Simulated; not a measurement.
All-electron atom: Ra4+ in [Hg] 6p3 6d1 (not the ground configuration). Method: Dirac Kohn-Sham, PBE, spin-unpolarised, spherical densities, finite nucleus; open shells fill j = l - 1/2 first; Fermi nuclear charge, rms radius 5.7211 fm; computed with a radial shooting solver on a logarithmic mesh with Libxc functionals.

Unscreened Slater integrals over Kohn-Sham orbitals (hartree). Large and small components are both included. Empty in this configuration: 6d5/2.

F0(6d3/2,6d3/2): 0.35017
F2(6d3/2,6d3/2): 0.19158
F0(6d3/2,6p3/2): 0.38916
F2(6d3/2,6p3/2): 0.19934
G1(6d3/2,6p3/2): 0.22860
G3(6d3/2,6p3/2): 0.14547
F0(6d3/2,6p1/2): 0.40011
G1(6d3/2,6p1/2): 0.19042
F0(6d3/2,6s1/2): 0.40988
G2(6d3/2,6s1/2): 0.11691
F0(6d3/2,6d5/2): 0.34580
F2(6d3/2,6d5/2): 0.18906
G2(6d3/2,6d5/2): 0.18874
G4(6d3/2,6d5/2): 0.12889
F0(6p3/2,6p3/2): 0.45365
F2(6p3/2,6p3/2): 0.25054
F0(6p3/2,6p1/2): 0.47466
G2(6p3/2,6p1/2): 0.25111
F0(6p3/2,6s1/2): 0.49398
G1(6p3/2,6s1/2): 0.30124
F0(6p3/2,6d5/2): 0.38250
F2(6p3/2,6d5/2): 0.19284
G1(6p3/2,6d5/2): 0.21386
G3(6p3/2,6d5/2): 0.13660
F0(6p1/2,6p1/2): 0.50064
F0(6p1/2,6s1/2): 0.52507
G1(6p1/2,6s1/2): 0.36099
F0(6p1/2,6d5/2): 0.39268
G3(6p1/2,6d5/2): 0.11293
F0(6s1/2,6s1/2): 0.55497
F0(6s1/2,6d5/2): 0.40176
G2(6s1/2,6d5/2): 0.10396
F0(6d5/2,6d5/2): 0.34165
F2(6d5/2,6d5/2): 0.18696
F4(6d5/2,6d5/2): 0.12769

Timing: the run behind this needed 0.24 s (wall time) on one thread (processor not recorded).
